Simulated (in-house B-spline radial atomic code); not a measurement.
Whole-atom quantities along the 36-electron series, configuration [Ar] 3d10 4s2 4p6. Computed with a B-spline radial code for spherical atoms: non-relativistic Hartree-Fock, average of the configuration, point nuclei.

This level leaves out relativity, spin-orbit splitting included, which matters for heavy ions.

```csv
ion,Z,E/Z² (Eh),Σ<r²> (bohr²),n(0)/Z³ (bohr⁻³),Lamb diamagnetic shielding (ppm),repulsion over attraction
Am59+,95,-2.7589,1.3149,0.7236,10069.8,0.075978
Cm60+,96,-2.7637,1.2813,0.72385,10185.2,0.075248
Bk61+,97,?,?,?,?,?
Cf62+,98,-2.7728,1.2179,0.72433,10416,0.07383
Es63+,99,?,?,?,?,?
Fm64+,100,-2.7817,1.1592,0.7248,10646.8,0.072462
Md65+,101,-2.786,1.1314,0.72502,10762.2,0.071797
No66+,102,-2.7902,1.1046,0.72524,10877.6,0.071144
```

(1) Fill in the row of Bk61+.

(2) Fill in the row of Es63+.

(3) With what power of Z does the column «Σ<r²> (bohr²)» change over this range?

Answers

(1) E/Z² (Eh): -2.7683; Σ<r²> (bohr²): 1.249; n(0)/Z³ (bohr⁻³): 0.72409; Lamb diamagnetic shielding (ppm): 10300.6; repulsion over attraction: 0.074532.

(2) E/Z² (Eh): -2.7773; Σ<r²> (bohr²): 1.188; n(0)/Z³ (bohr⁻³): 0.72457; Lamb diamagnetic shielding (ppm): 10531.4; repulsion over attraction: 0.07314.

(3) A fit of the logarithm of its size against log Z from Z = 95 to 102 has slope -2.45. Unscreened non-relativistic hydrogenic orbitals would give -2.

Time and hardware: 8 timed runs behind this took 0.03 to 0.19 s of wall time each (median 0.06 s), on one thread (processor not recorded).
